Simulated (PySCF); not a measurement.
C$_{4}$H$_{9}$Te, charge +1, singlet, geometry from GFN2-xTB (a state made from the parent by changing its charge) (core potentials on Te). Base run: PBE0/def2-SV(P) in PySCF.

The PySCF input:
```python
from pyscf import gto, scf, dft

mol = gto.M(
    atom='''
C    -1.214969    1.155709   -1.636447
C    -0.715999   -0.140974   -1.066523
C     0.658266   -0.578572   -1.507682
C    -1.754504   -1.220492   -0.960147
Te    0.482077    0.131306    0.845938
H    -2.081760    1.520240   -1.088599
H    -1.534241    0.987748   -2.666128
H    -0.447075    1.928696   -1.641150
H     1.465701   -0.521795   -0.664042
H     0.695869   -1.634000   -1.779495
H     1.084615    0.078100   -2.266783
H    -2.626025   -0.876788   -0.406371
H    -1.366999   -2.122793   -0.488040
H    -2.094870   -1.481353   -1.963388
''',
    basis='def2-sv(p)',
    ecp={'Te': 'def2-sv(p)'},
    charge=1,
    spin=0,
    verbose=4,
)

mf = dft.RKS(mol)
mf.xc = 'pbe0'
mf.kernel()
```

The base run was repeated with changes; each row names its change, and settings that it needs were set with it.

| change | ΔE vs base (mEh) | fitting functions | outcome |
|---|---|---|---|
| base | 0.000 | - | converged |
| auxbasis = default (with mf = mf.density_fit()) | -0.074 | 680 | converged |
| auxbasis = even-tempered beta=3.0 | -59.585 | 501 | converged |
| auxbasis = even-tempered beta=1.6 | -0.066 | 1137 | converged |
| auxbasis = cc-pvqz-jkfit | - | - | input refused |
| exchange = seminumerical (SGX) (with mf = sgx.sgx_fit(mf, auxbasis='def2-universal-jfit'); with mf.with_df.dfj = True) | -0.283 | 353 | converged |
| auxbasis = even-tempered beta=2.0 | -0.381 | 772 | converged |
| auxbasis = def2-svp-ri | - | - | input refused |
| auxbasis = def2-universal-jfit | 936.9 | 353 | converged |
| auxbasis = def2-tzvp-ri | - | - | input refused |

A fitting set is made for a task (jfit for Coulomb, jkfit for Coulomb and exchange, ri for correlation) and for a family of orbital bases.

- auxbasis = cc-pvqz-jkfit: ended with `pyscf.lib.exceptions.BasisNotFoundError: Basis set not found for Te in cc-pvqz-jkfit`
- auxbasis = def2-svp-ri: ended with `pyscf.lib.exceptions.BasisNotFoundError: Basis set not found for Te in def2-svp-ri`
- auxbasis = def2-tzvp-ri: ended with `pyscf.lib.exceptions.BasisNotFoundError: Basis set not found for Te in def2-tzvp-ri`
